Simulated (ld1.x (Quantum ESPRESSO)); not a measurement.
## u(r) = r·R(r): atom against pseudo-atom (Cm)

Columns: radius, all-electron u(r) and pseudo u(r) of the 6s shell (level -56.28 eV) of curium in the configuration [Xe] 4f14 5d10 5f7 6s2 6p6 6d1 7s2 7p0; LDA (PZ), scalar-relativistic, TM scheme, ld1.x (Quantum ESPRESSO) 7.5.

```json
{"r (bohr)": "0.198", "all-electron": "-0.3260", "pseudo": "-0.1073"}
{"r (bohr)": "0.395", "all-electron": "0.3422", "pseudo": "-0.2352"}
{"r (bohr)": "0.593", "all-electron": "0.4425", "pseudo": "-0.4062"}
{"r (bohr)": "0.790", "all-electron": "-0.2915", "pseudo": "-0.6260"}
{"r (bohr)": "0.988", "all-electron": "-0.8510", "pseudo": "-0.8578"}
{"r (bohr)": "1.185", "all-electron": "-1.0448", "pseudo": "-1.0032"}
{"r (bohr)": "1.383", "all-electron": "-0.9996", "pseudo": "-0.9881"}
{"r (bohr)": "1.580", "all-electron": "-0.8485", "pseudo": "-0.8481"}
{"r (bohr)": "1.778", "all-electron": "-0.6719", "pseudo": "-0.6719"}
{"r (bohr)": "1.975", "all-electron": "-0.5104", "pseudo": "-0.5104"}
{"r (bohr)": "2.173", "all-electron": "-0.3762", "pseudo": "-0.3762"}
{"r (bohr)": "2.370", "all-electron": "-0.2722", "pseudo": "-0.2722"}
{"r (bohr)": "2.568", "all-electron": "-0.1939", "pseudo": "-0.1939"}
{"r (bohr)": "2.765", "all-electron": "-0.1369", "pseudo": "-0.1369"}
{"r (bohr)": "2.963", "all-electron": "-0.0956", "pseudo": "-0.0956"}
{"r (bohr)": "3.160", "all-electron": "-0.0666", "pseudo": "-0.0666"}
{"r (bohr)": "3.358", "all-electron": "-0.0460", "pseudo": "-0.0460"}
{"r (bohr)": "3.555", "all-electron": "-0.0318", "pseudo": "-0.0318"}
{"r (bohr)": "3.753", "all-electron": "-0.0218", "pseudo": "-0.0218"}
{"r (bohr)": "3.950", "all-electron": "-0.0149", "pseudo": "-0.0149"}
{"r (bohr)": "4.148", "all-electron": "-0.0102", "pseudo": "-0.0102"}
{"r (bohr)": "4.345", "all-electron": "-0.0070", "pseudo": "-0.0070"}
{"r (bohr)": "4.542", "all-electron": "-0.0048", "pseudo": "-0.0048"}
{"r (bohr)": "4.740", "all-electron": "-0.0032", "pseudo": "-0.0032"}
{"r (bohr)": "4.938", "all-electron": "-0.0022", "pseudo": "-0.0022"}
{"r (bohr)": "5.135", "all-electron": "-0.0015", "pseudo": "-0.0015"}
```

(1) How many radial nodes do the two functions have?

(2) At about which radius was the pseudo-wave matched?

(3) Is the pseudo-wave norm-conserving?

Results:

(1) The all-electron 6s function has n − l − 1 = 5 (the table is too coarse to show those close to the nucleus); the pseudo-wave has 0, since the states of the same l below it are removed with the core.

(2) 1.75 bohr, where the columns begin to agree (steps of 0.20 bohr).

(3) Yes: the TM scheme keeps the norm inside the radius equal to the all-electron one, which fixes the energy derivative of the logarithmic derivative at the level.

Cost: the calculation behind this took 3.4 s on one thread (processor not recorded).
